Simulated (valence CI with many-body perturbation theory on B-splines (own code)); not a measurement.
Mc³³⁺: one-electron terms

Calculated by configuration interaction combined with many-body perturbation theory (CI+MBPT): four valence electrons over a frozen Dirac-Fock core [Xe] 4f14 5d10, a basis of 7 s, 7 p, 7 d, 7 f, 4 g, 2 h functions for each j, with the one-electron correlation potential Σ1 (screened to all orders), the two-electron term Σ2, the three-electron term Σ3, Breit, model QED; selected single and double excitations, second order for the rest, scaled by the run's own slope (own B-spline code, finite nucleus).

The last digits are not significant, and no measured levels were compared; by estimate large intervals hold to a few tenths of a per cent, small ones and those within an open d or f shell to about a per cent. The start configuration was taken from a lighter ion of the sequence.

These are the spectroscopic orbitals of the CI (the correlating ones are not listed), shaped by the core and the other valence electrons. h is the expectation value of the core's Dirac-Fock operator, without the valence repulsion; Σ1 is computed up to l = 3 at one energy for each symmetry, that of its lowest orbital but kept below the first core excitation, so for empty shells it is not the orbital's own correlation shift; Breit and QED include the response of the core.

| Orbital | h (hartree) | Σ1 (cm⁻¹) | Breit (cm⁻¹) | QED (cm⁻¹) | ⟨r⟩ (bohr) |
| --- | --- | --- | --- | --- | --- |
| 6s1/2 | -39.271 | -28609 | 9144 | 6713 | 0.7405 |
| 7s1/2 | -25.223 | -9556 | 4565 | 3336 | 1.152 |
| 8s1/2 | -17.662 | -4683 | 2563 | 1908 | 1.650 |
| 6p1/2 | -37.177 | -30459 | 13869 | 1455 | 0.7603 |
| 7p1/2 | -24.115 | -10075 | 7064 | 743 | 1.183 |
| 8p1/2 | -16.999 | -4960 | 3941 | 432 | 1.692 |
| 6p3/2 | -32.937 | -22555 | 4818 | 1418 | 0.8654 |
| 7p3/2 | -21.922 | -8536 | 2650 | 783 | 1.304 |
| 8p3/2 | -15.695 | -4373 | 1940 | 470 | 1.836 |
| 6d3/2 | -29.807 | -18117 | 3976 | -277 | 0.9096 |
| 7d3/2 | -20.175 | -7658 | 2238 | -148 | 1.373 |
| 8d3/2 | -14.622 | -4156 | 1384 | -89.0 | 1.926 |
| 6d5/2 | -29.115 | -16383 | 2481 | -40.0 | 0.9338 |
| 7d5/2 | -19.797 | -7127 | 1418 | -17.3 | 1.401 |
| 8d5/2 | -14.39 | -3917 | 915 | -9.1 | 1.958 |
| 5f5/2 | -40.501 | -26203 | 2072 | -1080 | 0.5563 |
| 6f5/2 | -25.294 | -13345 | 1109 | -396 | 0.9943 |
| 5f7/2 | -40.084 | -24739 | 77.9 | -760 | 0.5647 |
| 6f7/2 | -25.097 | -13153 | 295 | -269 | 1.004 |
| 5g7/2 | -31.584 |  | -1317 | -530 | 0.5945 |
| 5g9/2 | -31.518 |  | -2135 | -446 | 0.5978 |

Among the shells of the start configuration 5f2 6s2, Σ1 is largest in size for 6s1/2, where it is 0.33 % of h.

Lowest root of each symmetry, sizes in configuration state functions:

```tsv
J	Parity	Roots	Reference	Variational	Second order	Change by selected CI (cm⁻¹)	Change by second order (cm⁻¹)
0	even	7	37	8878	46000	-10380	-2
1	even	9	74	21149	189333	-6640	-3
2	even	20	127	30698	291523	-7968	-7
3	even	15	131	27103	354781	-6994	-11
4	even	22	144	28724	369495	-6380	-15
5	even	16	117	27171	355914	-5439	-8
6	even	15	98	28143	315453	-5815	-7
7	even	7	63	17176	152168	-5692	-6
8	even	7	44	13645	121848	-5717	-4
9	even	2	21	7898	92372	-5471	-5
10	even	2	10	5327	63069	-5737	-4
0	odd	2	25	6511	62291	-8885	-5
1	odd	8	73	21035	176467	-8425	-8
2	odd	13	110	30932	261188	-9077	-9
3	odd	13	129	31745	310528	-10032	-20
4	odd	14	131	31463	333396	-6390	-17
5	odd	12	119	31588	319485	-7760	-13
6	odd	8	96	27758	310158	-6683	-8
7	odd	6	72	22045	254773	-7318	-10
8	odd	4	51	15713	194082	-7869	-10
9	odd	1	32	7834	112202	-8166	-10
```

Timing: the run behind this took 3 min of wall time on one thread of Intel Xeon at 2.3 GHz. The host was shared with other jobs, which can slow a run.
